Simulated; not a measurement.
Born–Oppenheimer molecular dynamics of CH$_{4}$FNSSi (9 atoms, charge 0, multiplicity 1). It starts at the highest image of a converged band. Of that band: The profile has 2 maxima (images 4, 7) with wells between them (image 6): this band takes more than one step, which may be the mechanism or a detour left from its start path. A vibrational analysis at the climbing image gives one clearly imaginary mode, 1375i cm⁻¹: a first-order saddle point.

These are results of an electronic-structure code, RKS PBE-D4/def2-SVP, not measurements.

```json
{"ensemble": "NVE (velocity Verlet)", "time step": "0.5 fs", "steps asked": "200", "starting velocities drawn for": "300 K", "seed": "6415"}
```

First frame:

```xyz
9
Properties=species:S:1:pos:R:3
F 0.252 1.978 0.581
C 0.210 0.971 -0.373
N 0.682 -0.268 0.177
Si -0.905 -1.386 0.102
S -1.522 0.531 -0.847
H 0.789 1.347 -1.246
H 1.560 -0.280 0.713
H 0.568 -1.437 -0.608
H -1.545 -1.504 1.485
```

(1) What does the run give?

(2) What happens to the structure?

(3) How do temperature and energy run in time?

## Answers

(1) The run went to its last step.

```yaml
steps_done: 200
time_covered: 100 fs
mean_temperature_over_the_second_half: 876 K
spread_of_the_potential_energy_over_the_second_half: 16.0 meV per atom
mean_potential_energy_of_the_second_half_above_the_start: -57.9 meV per atom
```

The conserved energy stayed within 0.6 meV per atom of its start (net change -0.021 meV per atom), so the integration is sound. The system heated up, since it started high on the potential surface and ran downhill. A run of 0.1 ps of so small a system gives no equilibrium averages. The orbitals stay closed-shell, which can raise the energy where a bond breaks towards radicals; this wasn't checked here.

(2) The step under study would form N3–H8 and break Si4–H8. These pairs go: N3–H8 1.41 → 1.09 Å, Si4–H8 1.64 → 2.42 Å. In the last frame they stand as after the step (other bonds may differ from the relaxed reactants and products). It ends as one piece, CH4FNSSi. Pairs count as bonded within 1.25 times the sum of covalent radii (0.12 Å more for H–H). The details hang on the random start.

(3) 
```json
{"time (fs)": "0.0", "T (K)": "300", "potential energy less start (eV)": "0.000", "conserved less start (meV/atom)": "0.00"}
{"time (fs)": "5.0", "T (K)": "222", "potential energy less start (eV)": "0.071", "conserved less start (meV/atom)": "0.08"}
{"time (fs)": "10.0", "T (K)": "704", "potential energy less start (eV)": "-0.366", "conserved less start (meV/atom)": "-0.08"}
{"time (fs)": "15.0", "T (K)": "1302", "potential energy less start (eV)": "-0.910", "conserved less start (meV/atom)": "-0.37"}
{"time (fs)": "20.0", "T (K)": "1343", "potential energy less start (eV)": "-0.944", "conserved less start (meV/atom)": "-0.03"}
{"time (fs)": "25.0", "T (K)": "1540", "potential energy less start (eV)": "-1.126", "conserved less start (meV/atom)": "-0.45"}
{"time (fs)": "30.0", "T (K)": "1061", "potential energy less start (eV)": "-0.688", "conserved less start (meV/atom)": "0.08"}
{"time (fs)": "35.0", "T (K)": "1017", "potential energy less start (eV)": "-0.653", "conserved less start (meV/atom)": "-0.49"}
{"time (fs)": "40.0", "T (K)": "734", "potential energy less start (eV)": "-0.392", "conserved less start (meV/atom)": "0.03"}
{"time (fs)": "45.0", "T (K)": "881", "potential energy less start (eV)": "-0.531", "conserved less start (meV/atom)": "-0.60"}
{"time (fs)": "50.0", "T (K)": "756", "potential energy less start (eV)": "-0.413", "conserved less start (meV/atom)": "-0.12"}
{"time (fs)": "55.0", "T (K)": "912", "potential energy less start (eV)": "-0.559", "conserved less start (meV/atom)": "-0.58"}
{"time (fs)": "60.0", "T (K)": "900", "potential energy less start (eV)": "-0.543", "conserved less start (meV/atom)": "-0.03"}
{"time (fs)": "65.0", "T (K)": "1233", "potential energy less start (eV)": "-0.849", "conserved less start (meV/atom)": "-0.51"}
{"time (fs)": "70.0", "T (K)": "812", "potential energy less start (eV)": "-0.463", "conserved less start (meV/atom)": "0.05"}
{"time (fs)": "75.0", "T (K)": "878", "potential energy less start (eV)": "-0.527", "conserved less start (meV/atom)": "-0.49"}
{"time (fs)": "80.0", "T (K)": "972", "potential energy less start (eV)": "-0.609", "conserved less start (meV/atom)": "-0.07"}
{"time (fs)": "85.0", "T (K)": "904", "potential energy less start (eV)": "-0.551", "conserved less start (meV/atom)": "-0.47"}
{"time (fs)": "90.0", "T (K)": "1033", "potential energy less start (eV)": "-0.664", "conserved less start (meV/atom)": "-0.10"}
{"time (fs)": "95.0", "T (K)": "1193", "potential energy less start (eV)": "-0.813", "conserved less start (meV/atom)": "-0.56"}
{"time (fs)": "100.0", "T (K)": "834", "potential energy less start (eV)": "-0.483", "conserved less start (meV/atom)": "-0.02"}
```

Time of the run: 120 s on 2 threads of AMD EPYC 9R45 96-Core Processor (Zen 5) (shared host), peak memory 0.16 GiB.
